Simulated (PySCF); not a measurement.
Computed shifts of a molecule C2H6F2OSi, PBE/pcSseg-1 (PySCF), GIAO, gas phase, atoms alike by connectivity averaged where their shifts nearly agree, in ppm (number of nuclei): ¹³C: 68.8 (1), 68.4 (1). ²⁹Si: -6.2 (1). ¹⁹F: -178.0 (1), -181.4 (1). ¹H: 5.48 (1), 3.68 (3), 3.50 (1), 3.34 (1). References: ¹³C against TMS (σ = 182.0 ppm); ¹⁷O against H2O (σ = 334.3 ppm); ²⁹Si against TMS (σ = 335.4 ppm); ¹⁹F against CFCl3 (σ = 133.6 ppm); ¹H against TMS (σ = 31.49 ppm), references at their B3LYP-D3(BJ)/def2-TZVP geometries, non-relativistic. Coordinates come from a B3LYP-D3(BJ)/def2-SVP optimisation. The values are those of a single conformer.

Question: Which structure fits?
A. OC[Si@H](F)CF
B. C[Si](F)(F)CO
C. COC[SiH](F)F
D. OCC(F)(F)[SiH3]

Answer: C, COC[SiH](F)F
